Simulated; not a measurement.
Pu2+, configuration [Xe] 4f14 5d10 5f6 6s1.5 6p6 6d0.5 (fractional occupations, a model configuration). Calculated with a radial shooting solver on a logarithmic mesh with Libxc functionals: Dirac Kohn-Sham, PBEsol, spin-unpolarised, spherical densities, point nucleus; open shells fill j = l - 1/2 first.

Unscreened Slater integrals over Kohn-Sham orbitals (hartree). Large and small components are both included. Empty in this configuration: 5f7/2.

\begin{tabular}{lr}
integral & value \\ \hline
F0(6d3/2,6d3/2) & 0.34021 \\
F2(6d3/2,6d3/2) & 0.18064 \\
F0(6d3/2,5f5/2) & 0.41542 \\
F2(6d3/2,5f5/2) & 0.14336 \\
G1(6d3/2,5f5/2) & 0.094726 \\
G3(6d3/2,5f5/2) & 0.068230 \\
F0(6d3/2,6p3/2) & 0.39345 \\
F2(6d3/2,6p3/2) & 0.19097 \\
G1(6d3/2,6p3/2) & 0.21745 \\
G3(6d3/2,6p3/2) & 0.13558 \\
F0(6d3/2,6p1/2) & 0.40679 \\
G1(6d3/2,6p1/2) & 0.16916 \\
F0(6d3/2,5f7/2) & 0.41317 \\
F2(6d3/2,5f7/2) & 0.14630 \\
G3(6d3/2,5f7/2) & 0.072267 \\
G5(6d3/2,5f7/2) & 0.053369 \\
F0(5f5/2,5f5/2) & 0.68057 \\
F2(5f5/2,5f5/2) & 0.33137 \\
F4(5f5/2,5f5/2) & 0.21382 \\
F0(5f5/2,6p3/2) & 0.55157 \\
F2(5f5/2,6p3/2) & 0.24503 \\
G2(5f5/2,6p3/2) & 0.16755 \\
G4(5f5/2,6p3/2) & 0.12220 \\
F0(5f5/2,6p1/2) & 0.60754 \\
G2(5f5/2,6p1/2) & 0.22074 \\
F0(5f5/2,5f7/2) & 0.67008 \\
F2(5f5/2,5f7/2) & 0.32555 \\
F4(5f5/2,5f7/2) & 0.20982 \\
G2(5f5/2,5f7/2) & 0.32517 \\
G4(5f5/2,5f7/2) & 0.20963 \\
G6(5f5/2,5f7/2) & 0.15290 \\
F0(6p3/2,6p3/2) & 0.49369 \\
F2(6p3/2,6p3/2) & 0.27000 \\
F0(6p3/2,6p1/2) & 0.52592 \\
G2(6p3/2,6p1/2) & 0.26944 \\
F0(6p3/2,5f7/2) & 0.54638 \\
F2(6p3/2,5f7/2) & 0.24613 \\
G2(6p3/2,5f7/2) & 0.17301 \\
G4(6p3/2,5f7/2) & 0.12543 \\
F0(6p1/2,6p1/2) & 0.56865 \\
F0(6p1/2,5f7/2) & 0.60060 \\
G4(6p1/2,5f7/2) & 0.15979 \\
F0(5f7/2,5f7/2) & 0.66001 \\
F2(5f7/2,5f7/2) & 0.32021 \\
F4(5f7/2,5f7/2) & 0.20621 \\
F6(5f7/2,5f7/2) & 0.15034 \\
\end{tabular}

Run time: the run behind this took 0.26 s on one thread (processor not recorded).
